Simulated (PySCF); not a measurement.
Identify the unknown among the candidates.

All candidates are C3H6OSi.

| technique | computed result |
| --- | --- |
| 1H NMR | chemical shifts (computed TMS as zero) by class: 5.03 (2 H), 2.07 (3 H), 0.98 (1 H) ppm [GIAO PBE0/pcSseg-1] |
| Rotational structure | rotational constants A, B, C: 15.196, 1.535, 1.434 GHz [GFN2-xTB] |
| Dipole | 2.41 D [CAM-B3LYP/def2-SVPD] |
| 13C NMR | chemical shifts (computed TMS as zero) by class: 112.0 (1 C), 86.5 (1 C), 5.9 (1 C) ppm [GIAO PBE0/pcSseg-1] |
| UV, first state | lowest singlet excitation: 5.83 eV (213 nm, f = 0.000) [TDDFT CAM-B3LYP/def2-SVPD] |
| UV, strongest line | among the 8 lowest singlet transitions: S7 at 7.95 eV (156 nm, f = 0.370) [TDDFT CAM-B3LYP/def2-SVPD] |

Gas-phase values; electronic properties from PySCF, density fitting. Levels stand in brackets. Geometry: GFN2-xTB, one conformer, isolated molecule. NMR classes are plain means over equivalent atoms (diastereotopic ones count apart unless rotation or inversion swaps them), as if these changed places fast.

Question: Which candidate is it?
A. `C#C[SiH2]OC`
B. `C#CC[SiH2]O`
C. `CC#C[SiH2]O`
D. `CC1=CO[SiH2]1`
E. `O[SiH2]C1C=C1`

Answer: C. It is `CC#C[SiH2]O`. Numbering: `[CH3:1][C:2]#[C:3][SiH2:4][OH:5]`. Its formula, C3H6OSi, gives 2 degrees of unsaturation: 0 rings and 2 π bonds in the structure found. 3 carbons fall into 3 classes; from least to most shielded: alkyne carbon [C2] (112.0 ppm), alkyne carbon [C3] (86.5 ppm), propargylic carbon [C1] (5.9 ppm). Hydrogen classes from least to most shielded: 2 H on an oxygen-bound silicon, Si4 (5.03 ppm), 3 H on a propargylic carbon, C1 (2.07 ppm), 1 H on a silanol oxygen, O5 (0.98 ppm). By its constants the optimised geometry is an asymmetric top.

The others, at the same levels:
- `C#CC[SiH2]O` fails: its computed 13C shifts are 85.1 (1 C), 74.2 (1 C), 7.1 (1 C) ppm, 1H shifts are 4.97 (2 H), 1.79 (1 H), 1.74 (2 H), 1.33 (1 H) ppm and lowest singlet excitation is 6.51 eV (190 nm, f = 0.002) (against 5.83 eV).
- `O[SiH2]C1C=C1` fails: it has 2 carbon classes against 3; its computed 13C shifts are 117.2 (2 C), 2.9 (1 C) ppm, 1H shifts are 7.27 (2 H), 4.76 (2 H), 0.80 (1 H), 0.72 (1 H) ppm and rotational constant A is 12.268 GHz (against 15.196 GHz).
- `C#C[SiH2]OC` fails: its computed 13C shifts are 103.1 (1 C), 88.1 (1 C), 53.2 (1 C) ppm, 1H shifts are 4.94 (2 H), 3.85 (3 H), 1.97 (1 H) ppm and rotational constant A is 7.491 GHz (against 15.196 GHz).
- `CC1=CO[SiH2]1` fails: its computed 13C shifts are 168.7 (1 C), 125.3 (1 C), 15.4 (1 C) ppm, 1H shifts are 7.34 (1 H), 5.71 (2 H), 1.78 (3 H) ppm and lowest singlet excitation is 4.91 eV (252 nm, f = 0.001) (against 5.83 eV).

Each candidate is one conformer, not necessarily the lowest. The conformers computed, where there is a choice (atom-mapped SMILES and torsion angles):
- `[CH3:1][C:2]#[C:3][SiH2:4][OH:5]`: H–O5–Si4–C3 55°
- `[CH:1]#[C:2][CH2:3][SiH2:4][OH:5]`: C2–C3–Si4–O5 -53°, H–O5–Si4–C3 45°
- `[OH:1][SiH2:2][CH:3]1[CH:4]=[CH:5]1`: O1–Si2–C3–C4 -150°, H–O1–Si2–C3 180°
- `[CH:1]#[C:2][SiH2:3][O:4][CH3:5]`: C2–Si3–O4–C5 -59°

Timing: 10 timed runs behind this (inputs of 11 atoms) needed 7.5 to 27 s of wall time each (median 14 s), on one thread of Arm Neoverse V1 or Arm Neoverse V2 (where recorded). For example: PBE0/pcSseg-1 NMR shielding (5 runs), 7.5 to 14 s each; TDDFT B3LYP/def2-SVPD, 14 s; TDDFT CAM-B3LYP/def2-SVPD (3 runs), 23 to 27 s each. The times give a sense of scale, and aren't a controlled comparison. Some hosts were shared with other jobs.
